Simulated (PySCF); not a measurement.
## Inner-shell spinors of the heavy atoms in SMILES [O]=[Mo-](=[O])(=[O])[OH], [HMoO4]-

Geometry:
```csv
atom,x (Å),y (Å),z (Å)
Mo1,0.158,0.308,0.285
O2,0.139,0.235,2.000
O3,1.765,0.434,-0.313
O4,-0.765,1.642,-0.286
O5,-0.625,-1.330,-0.397
H6,-0.609,-1.384,-1.358
```

Total charge -1.

Method: core levels at PBE0/pcJ-1 (dyall-v2z on Mo), gas phase, finite nuclei, structure from PBE0-D3(BJ)/def2-SVP; PySCF 2.14.0.

Spinor energies are not binding energies: they lack relaxation and carry the functional's self-interaction error, while the splittings of deep shells compare well with spectra.

Question: List the spinor energies −ε of Mo1 between 25 eV and 9 keV with their spin–orbit splittings (2c X2C, spin–orbit coupling included (SNSO)).

Answer: 
```
shell  −ε (eV)  splitting (eV)
   2s   2824.5                
2p1/2   2595.7          106.32
2p3/2   2489.4                
   3s    488.0                
3p1/2    400.7           17.76
3p3/2    382.9                
3d3/2   228.81            3.30
3d5/2   225.52                
   4s    66.73                
4p1/2    41.31            2.51
4p3/2    38.80
```

Question: What binding energies does ΔSCF with one localised hole give?

Answer: 
```tsv
atom	line	binding energy (eV)	−ε less binding energy (eV)	partner line (eV)
Mo1	3d5/2	232.51	-7.00	3d3/2 235.81
```

−ε falls short of the binding energy where the functional's self-interaction lifts the orbital by more than relaxation lowers the ion. The partner line adds the orbital splitting. Absolute values are off by a few eV, shifts between compounds are better.

The PySCF run behind this (6 atoms in its input) needed 2 min of wall time on one thread of Arm Neoverse V2, with a peak memory of 1.1 GiB. The host was shared with other jobs, which can slow a run.
